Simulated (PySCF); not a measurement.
These 3 structures share the formula C7H9FO2. Computed with PBE0-D3(BJ)/def2-SVP geometry optimisation, gas phase in PySCF. One conformer each; no zero-point energy, no entropy. No frequencies were run at this level. Point groups hold within 0.08 Å.

Question: Order them by energy at this level, lowest first, and give relative energies in kJ/mol.
A. `[CH3:1][C@H:2]1[CH:3]=[CH:4][O:5][C:6]([O:7][CH2:8][F:9])=[CH:10]1` with O5–C6–O7–C8 -43°, C6–O7–C8–F9 -157°
B. `[CH3:1][O:2][C:3](=[O:4])[CH2:5][C:6]#[C:7][C@H:8]([CH3:9])[F:10]` with C1–O2–C3–O4 0°, O2–C3–C5–C6 -38°
C. `[CH:1]#[C:2][C@@H:3]1[CH2:4][O:5][C@@H:6]([F:7])[O:8][C@@H:9]1[CH3:10]` with C2–C3–C4–O5 -70°, C3–C4–O5–C6 -55°, C4–O5–C6–F7 -68°, O5–C6–O8–C9 -55°

Answer: A (0.0), B (40.6), C (49.7).

As drawn, the lowest has a C=C bond outside aromatic rings, which the highest lacks; the highest has a C≡C bond, which the lowest lacks. Neighbours about 10 kJ/mol apart or less (COC(=O)CC#C[C@H](C)F and C#C[C@@H]1CO[C@@H](F)O[C@@H]1C) can change places with a better method, another conformer or zero-point energy.

```
                        SMILES      E (Eh)  E rel (kJ/mol)  dipole (D)  point group       A, B, C (MHz)
          C[C@H]1C=COC(OCF)=C1  -521.45362             0.0        2.53           C1  3259, 722.4, 620.4
          COC(=O)CC#C[C@H](C)F  -521.43816            40.6        1.08           C1  2910, 490.5, 450.6
C#C[C@@H]1CO[C@@H](F)O[C@@H]1C  -521.43469            49.7        2.00           C1   2071, 1210, 938.8
```

Cost: 3 timed runs behind this (PBE0-D3(BJ)/def2-SVP geometry optimisation; inputs of 19 atoms) took 3.1 to 10 min of wall time each, on one thread (processor not recorded).
